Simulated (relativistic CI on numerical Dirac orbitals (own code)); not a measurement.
# Radial parameters of Pa⁸¹⁺

Computed by Dirac-Coulomb-Breit CI, KLI orbitals optimised for each configuration, model QED (radiative potential, 1s self-energy scaled to tabulated hydrogen-like ionisation energies), unscaled Slater integrals (own radial code, finite nucleus).

Slater integrals F^k, G^k are unscaled and averaged over j, outside the closed core 1s2; ζ comes from projecting the Hamiltonian with its Breit term on Σ l·s of the shell.

- 2s2 2p5 3s: ζ(2p) = 1.99e+07, G^1(2p,3s) = 198770 cm⁻¹; <r>(2p) = 0.05211, <r^2>(2p) = 0.003353, <r>(3s) = 0.1371, <r^2>(3s) = 0.0216 (bohr units).
- 2s2 2p5 3p: ζ(2p) = 1.99e+07, F^2(2p,3p) = 510390, G^0(2p,3p) = 213670, G^2(2p,3p) = 225660, ζ(3p) = 5.5898e+06 cm⁻¹; <r>(2p) = 0.05212, <r^2>(2p) = 0.003355, <r>(3p) = 0.1367, <r^2>(3p) = 0.02179 (bohr units).
- 2s2 2p5 3d: ζ(2p) = 1.9916e+07, F^2(2p,3d) = 637040, G^1(2p,3d) = 592300, G^3(2p,3d) = 341880, ζ(3d) = 736490 cm⁻¹; <r>(2p) = 0.05212, <r^2>(2p) = 0.003355, <r>(3d) = 0.1221, <r^2>(3d) = 0.01715 (bohr units).

Averages of the first 10 configurations, taken without configuration mixing, which lowers the lowest level and can move excited configurations by several eV; other configurations of the list can lie among them:

| Configuration | Parity | States | Average energy above the lowest level (eV) |
| --- | --- | --- | --- |
| 2s2 2p6 | even | 1 | 1.4 |
| 2s2 2p5 3s | odd | 12 | 13824.7 |
| 2s2 2p5 3p | even | 36 | 14727.9 |
| 2s2 2p5 3d | odd | 60 | 15426.3 |
| 2s 2p6 3s | even | 4 | 16983.3 |
| 2s 2p6 3p | odd | 12 | 17877.8 |
| 2s 2p6 3d | even | 20 | 18576.5 |
| 2s2 2p5 4s | odd | 12 | 19357.2 |
| 2s2 2p5 4p | even | 36 | 19727.5 |
| 2s2 2p5 4d | odd | 60 | 20010.4 |

Run time: the calculation behind this took 0.72 s of wall time on one thread (processor not recorded).
